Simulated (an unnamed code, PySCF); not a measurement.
Here is a job for the unnamed code.
Unnamed-code input:
```yaml
crystal:
  periodic: [false, false, false]
  atoms:
    - {symbol: C, position_ang: [2.86515613, -0.96154363, 0.61130205]}
    - {symbol: Si, position_ang: [1.55035669, 0.17095118, -0.10480136]}
    - {symbol: C, position_ang: [1.87778186, 1.70436206, -1.13878481]}
    - {symbol: O, position_ang: [0.06605082, -0.19759096, 0.18624518]}
    - {symbol: Si, position_ang: [-1.62845232, -0.52782508, 0.44122636]}
    - {symbol: C, position_ang: [-2.31400278, 1.12660654, 1.04837335]}
    - {symbol: C, position_ang: [-2.22017945, -1.06852531, -1.27129565]}
    - {symbol: H, position_ang: [3.31049285, -0.53127624, 1.50783718]}
    - {symbol: H, position_ang: [2.44733487, -1.93069133, 0.88608136]}
    - {symbol: H, position_ang: [3.67770529, -1.13097146, -0.09361661]}
    - {symbol: H, position_ang: [1.01215334, 2.36732624, -1.15514938]}
    - {symbol: H, position_ang: [2.10906473, 1.44260372, -2.17092771]}
    - {symbol: H, position_ang: [2.72803022, 2.26995542, -0.76051092]}
    - {symbol: H, position_ang: [-1.51844973, -1.58093673, 1.44480244]}
    - {symbol: H, position_ang: [-3.35720140, 1.02680467, 1.33288060]}
    - {symbol: H, position_ang: [-2.26377103, 1.89653478, 0.28089414]}
    - {symbol: H, position_ang: [-1.77712957, 1.49405564, 1.91964961]}
    - {symbol: H, position_ang: [-3.26413024, -1.36553785, -1.23888408]}
    - {symbol: H, position_ang: [-2.13621373, -0.26793822, -2.00360067]}
    - {symbol: H, position_ang: [-1.65548810, -1.91836414, -1.64693723]}
basis:
  gaussian:
    orbitals: STO-3G
hamiltonian:
  xc: hf
total_charge: 1
accuracy: high
```

Q: Write the same job for PySCF.

A: Several could match; the one computed here: 
```python
from pyscf import gto, scf

mol = gto.M(
    atom='''
C     2.86515613   -0.96154363    0.61130205
Si    1.55035669    0.17095118   -0.10480136
C     1.87778186    1.70436206   -1.13878481
O     0.06605082   -0.19759096    0.18624518
Si   -1.62845232   -0.52782508    0.44122636
C    -2.31400278    1.12660654    1.04837335
C    -2.22017945   -1.06852531   -1.27129565
H     3.31049285   -0.53127624    1.50783718
H     2.44733487   -1.93069133    0.88608136
H     3.67770529   -1.13097146   -0.09361661
H     1.01215334    2.36732624   -1.15514938
H     2.10906473    1.44260372   -2.17092771
H     2.72803022    2.26995542   -0.76051092
H    -1.51844973   -1.58093673    1.44480244
H    -3.35720140    1.02680467    1.33288060
H    -2.26377103    1.89653478    0.28089414
H    -1.77712957    1.49405564    1.91964961
H    -3.26413024   -1.36553785   -1.23888408
H    -2.13621373   -0.26793822   -2.00360067
H    -1.65548810   -1.91836414   -1.64693723
''',
    basis='sto-3g',
    charge=1,
    verbose=4,
)

mf = scf.RHF(mol)
mf.kernel()
```

Both were run: the unnamed code gave -802.215949 Eh and PySCF -802.215949 Eh, 0.000 mEh apart.
